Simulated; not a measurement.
Bh, 107 electrons, occupied as [Rn] 5f14 6d5 7s2.

Calculated with a radial shooting solver on a logarithmic mesh with Libxc functionals: scalar-relativistic Kohn-Sham, PBE, spin-unpolarised, spherical densities, finite nucleus; Fermi nuclear charge, rms radius 5.97 fm (estimated from 0.836 A^(1/3) + 0.57 fm).

Energy parts (eV):
| part | energy |
|---|---|
| total | -1128723.02 |
| kinetic | 1439555.44 |
| electron-nucleus | -2959520.39 |
| Hartree | 408253.71 |
| exchange-correlation | -17011.79 |

Orbitals (lengths in bohr, moments of r in powers of bohr; r(max) is where P^2 peaks; r(90%) holds 90 % of the orbital's charge):
orbital  occ.  eigenvalue (eV)  r(90%)      <r^2>    r(max)
1s          2        -169864.1  0.0202  0.0001649  0.005940
2s          2        -33816.77  0.0707   0.002412   0.03748
2p          6        -26210.76  0.0725   0.002397   0.03389
3s          2        -8939.903   0.172    0.01559    0.1077
3p          6        -6895.196   0.187    0.01808    0.1147
3d         10        -5528.359   0.177    0.01533   0.09467
4s          2        -2480.421   0.356    0.06995    0.2386
4p          6        -1817.284   0.397    0.08629    0.2632
4d         10        -1296.466   0.419    0.09306    0.2657
4f         14        -794.4388   0.415    0.08546    0.2251
5s          2        -607.8325   0.698     0.2757    0.4790
5p          6        -390.5401   0.807     0.3641    0.5431
5d         10        -205.6378   0.938     0.4774    0.6002
6s          2         -97.4878    1.49      1.235    0.9749
6p          6         -43.7444    1.91      1.992     1.188
5f         14         -36.2293    1.28     0.8140    0.6858
7s          2          -7.2800    4.25      9.455     2.437
6d          5          -4.4257    3.49      5.877     1.661
7p          0          -1.1401    7.80      29.73     3.840

The highest occupied level is 6d at -4.426 eV. For comparison, the ionisation energy in NIST's Atomic Spectra Database is 7.7 eV (semi-empirical). In exact Kohn-Sham theory the highest level is minus the ionisation energy, but local and semilocal functionals leave it too shallow, through self-interaction and a potential that decays too fast; potentials with the right tail come closer.

Beside tabulated values, note that spin-unpolarised runs miss the spin-polarisation part of the exchange energy of open shells, and scalar-relativistic runs lack spin-orbit coupling.

The run behind this took 0.22 s of wall time on one thread (processor not recorded).
